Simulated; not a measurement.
Species: U. Configuration: [Rn] 5f3 6d0.5 7s2 7p0.5 (fractional occupations, a model configuration).

Method: scalar-relativistic Kohn-Sham, TASK exchange with Perdew-Wang LDA correlation, spin-polarised, spherical densities, finite nucleus; open shells are filled with parallel spins first (spin-orbit coupling, left out, can overturn this in heavy ions); meta-GGA in the generalised Kohn-Sham scheme; Fermi nuclear charge, rms radius 5.8571 fm; computed with a radial shooting solver on a logarithmic mesh with Libxc functionals.

Energy parts (hartree):
| part | energy |
|---|---|
| total | -27962.3663 |
| kinetic | 32839.4345 |
| electron-nucleus | -70740.9477 |
| Hartree | 10407.5174 |
| exchange-correlation | -468.3705 |

Orbitals (lengths in bohr, moments of r in powers of bohr; <r^-3> diverges for s and p1/2; r(90%) holds 90 % of the orbital's charge):
orbital,occ.,eigenvalue (hartree),<r^-3>,<1/r>,r(90%),<r^4>
1s up,1,-4265.325,-,122.5,0.0253,1.965e-07
1s down,1,-4265.325,-,122.5,0.0253,1.965e-07
2s up,1,-799.2963,-,28.90,0.0896,0.00002692
2s down,1,-799.2961,-,28.90,0.0896,0.00002692
2p up,3,-664.5500,47480,24.15,0.0874,0.00002448
2p down,3,-664.5497,47480,24.15,0.0874,0.00002448
3s up,1,-202.5067,-,10.66,0.217,0.0009503
3s down,1,-202.4925,-,10.66,0.217,0.0009502
3p up,3,-164.9911,11540,9.321,0.228,0.001133
3p down,3,-164.9762,11540,9.322,0.228,0.001133
3d up,5,-132.2198,1280,8.643,0.214,0.0008755
3d down,5,-132.2081,1280,8.643,0.214,0.0008753
4s up,1,-51.99180,-,4.653,0.459,0.01926
4s down,1,-51.98294,-,4.652,0.459,0.01926
4p up,3,-39.67990,3044,4.096,0.498,0.02672
4p down,3,-39.67278,3043,4.096,0.498,0.02672
4d up,5,-27.20090,307.8,3.699,0.530,0.03365
4d down,5,-27.19277,307.7,3.699,0.530,0.03363
4f up,7,-13.95113,68.45,3.352,0.550,0.03899
4f down,7,-13.93677,68.45,3.353,0.550,0.03888
5s up,1,-11.73478,-,2.092,0.946,0.3543
5s down,1,-11.69270,-,2.097,0.945,0.3518
5p up,3,-7.90903,718.0,1.805,1.07,0.5859
5p down,3,-7.84830,723.9,1.811,1.07,0.5805
5d up,5,-3.83731,59.12,1.495,1.29,1.222
5d down,5,-3.75213,59.89,1.503,1.29,1.210
5f up,3,-0.19141,5.750,0.9337,2.33,16.41
6s up,1,-1.95217,-,0.8975,2.10,8.590
6s down,1,-1.85644,-,0.8913,2.12,8.926
6p up,3,-0.99614,122.4,0.7215,2.60,20.51
6p down,3,-0.91237,118.5,0.7119,2.64,21.99
6d up,0.5,-0.12137,4.655,0.4271,4.93,257.6
7s up,1,-0.20690,-,0.3067,5.99,541.6
7s down,1,-0.16320,-,0.2974,6.20,629.2
7p up,0.5,-0.06112,11.31,0.2360,7.67,1577

The highest occupied level is 7p up at -1.663 eV. The spin density at the nucleus is -8.63 e/bohr^3 (1s 0.05, 2s -0.89, 3s -8.80, 4s 9.57, 5s -39.22, 6s 21.34, 7s 9.33).

Run on one thread of a shared host, so times are rough (Arm Neoverse V2): 0.41 s of CPU time, 0.41 s wall, 16 iterations on 2440 mesh points.

Empty levels of this run are not shown, since the potential may be unsettled where no density lies.
